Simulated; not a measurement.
Sn(Pgl)(OH)3 (C3H6O3Sn), SMILES C([CH2][Sn]([OH])([OH])[OH])#C.

Geometry optimised at PBE-D3(BJ)/def2-SVP. The def2 effective core potentials stand for the cores of Sn; spin–orbit coupling is left out. Other conformers were not sampled.

Two levels are set side by side: PBE/def2-SVPD and CAM-B3LYP/def2-SVPD. Energy differences of separate SCF runs at the same geometry; the states with an electron removed or added have multiplicity 2 and 2. Differences are taken from unrounded values.

```json
[
 {"quantity": "vertical ionisation energy (eV)", "CAM-B3LYP": "9.98", "PBE": "9.30", "PBE minus CAM-B3LYP": "-0.67"},
 {"quantity": "vertical singlet–triplet gap (eV)", "CAM-B3LYP": "4.82", "PBE": "3.97", "PBE minus CAM-B3LYP": "-0.85"}
]
```
